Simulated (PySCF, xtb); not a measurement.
B(CCH)(F)(H) (C2H2BF), SMILES C#CBF.

Harmonic wavenumbers (cm⁻¹) from GFN2-xTB (xtb) at its own minimum, in rising order: 173, 246, 480, 669, 677, 750, 895, 1042, 1289, 2206, 2611, 3361.

Q: What does PBE-D3(BJ)/def2-SVP (PySCF) give at its own minimum? (Estimate from the structure and the level; the computed values follow.)

A: 193, 256, 516, 665, 747, 867, 878, 1081, 1322, 2112, 2570, 3391. Paired by order, the mean absolute difference is 43 cm⁻¹ and the zero-point energies are 20.6 and 20.9 kcal/mol.
